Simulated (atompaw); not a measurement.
Scattering properties, PAW (atompaw) potential for tellurium

Te, PAW, made with atompaw 4.2.0.5 (PBEsol, scalar-relativistic). Core [Kr] 4d10, reference 5s2 5p4. Waves: 5s (bound): rc 1.90 bohr; 5s channel at 3.5 Ry: rc 1.90 bohr; 5p (bound): rc 2.40 bohr; 5p channel at -0.1 Ry: rc 2.40 bohr. Local part: bessel scheme, radius 2.30 bohr. Core correction: smooth core density matched at 1.65 bohr. Augmentation charge: besselshape compensation charge, radius 1.90 bohr; PAW radius 2.40 bohr; waves and projectors: custom rrkj vanderbiltortho.

The phase is arctan(r·u′/u) with u = r·R(r), unwrapped; energies in Ry, scanned from -3 to 5 Ry. A pole is an energy at which the radial function vanishes at the test radius. The pseudo phase is shifted by a multiple of π to meet the all-electron one at the reference energy, and phase errors are pseudo minus all-electron; the curves can meet again beyond the range given. Levels narrower than the energy grid can be missing from the lists of poles.

```
channel  radius (bohr)  reference energy (Ry)  poles, all-electron  poles, pseudo  unbroken range about the reference energy with phases within 0.05 rad  phase error 1 Ry above the reference energy (rad)
      s           2.40                  -1.11                 0.37           0.37                                                        the whole range                                             +0.000
      p           2.40                  -0.44                 1.83           1.82                                                              below 4.6                                             -0.000
```

Phases in the s channel:

```tsv
E (Ry)	all-electron	pseudo
-3.00	1.193	1.193
-2.52	1.086	1.087
-2.04	0.845	0.845
-1.56	0.088	0.088
-1.08	-0.973	-0.973
-0.60	-1.343	-1.342
-0.12	-1.489	-1.488
0.36	-1.570	-1.569
0.84	-1.626	-1.626
1.32	-1.672	-1.672
1.80	-1.716	-1.716
2.28	-1.764	-1.764
2.76	-1.824	-1.824
3.24	-1.907	-1.907
3.72	-2.042	-2.042
4.20	-2.311	-2.310
4.68	-2.922	-2.917
```

Timing: the atompaw run behind this took 2 s of wall time on one thread (processor not recorded).
